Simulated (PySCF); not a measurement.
**[Lu(HCS2)]2+ at several levels of theory**

Computed with PySCF 2.14.0 (density fitting, no spin-orbit coupling) at the geometry relaxed with BP86:

```xyz
5
[Lu(HCS2)]2+ (singlet in the valence; each metal's 4f electrons, 14 of them, lie in its core potential, out of spins and levels)
Lu    0.0000    0.0000   -0.3889
S     1.5764    0.0000    1.5406
S    -1.5764    0.0000    1.5406
C     0.0000    0.0000    2.2461
H     0.0000    0.0000    3.3641
```

| level | basis | state | HOMO (eV) | gap (eV) | charge on Lu1 (e) | population of f-type functions on Lu1 (polarisation alone where 4f lies in the core) | dipole about the centre of mass (D) | largest force component (eV/Å) |
| --- | --- | --- | --- | --- | --- | --- | --- | --- |
| BP86 | Lu lcecp-1-SVP with ECP60, S def2-SVP, C def2-SVP, H def2-SVP | singlet | -17.21 | 3.22 | 1.46 | 0.03 | 0.93 | 0.01 |
| BLYP | the same | singlet | -16.90 | 2.94 | 1.41 | 0.03 | 0.75 | 0.42 |
| BP86 | Lu lcecp-1-TZVP with ECP60, S def2-TZVP, C def2-TZVP, H def2-TZVP | singlet | -16.98 | 3.21 | 1.59 | 0.03 | 0.71 | 0.40 |

In the lcecp rows the 4f levels are missing from HOMO and gap, and the state counts the valence alone.

Charges are Mulliken's, which hang on the basis. The relaxation used the grid (50, 194), these runs (75, 302) or, all-electron (x2c bases, spin-free X2C Hamiltonian), (99, 590).

(1) A further run in the first row's basis gives HOMO (eV) -17.77, gap (eV) 4.32, charge on Lu1 (e) 1.50, population of f-type functions on Lu1 (polarisation alone where 4f lies in the core) 0.03, dipole about the centre of mass (D) 1.29, largest force component (eV/Å) 0.32. Which level was it?
A. revPBE
B. B3LYP
C. TPSSh

An lcecp potential fixes the number of 4f electrons, so in runs with it no electron can move into or out of that shell.

Answers

(1) B. The others give HOMO -17.50 eV (TPSSh); -17.06 eV (revPBE).

Time and hardware: 6 timed runs behind this (inputs of 5 atoms) took 4 to 13 s of wall time each (median 4.9 s), on 2 threads of Arm Neoverse V1. The hosts were shared, so the times are rough.
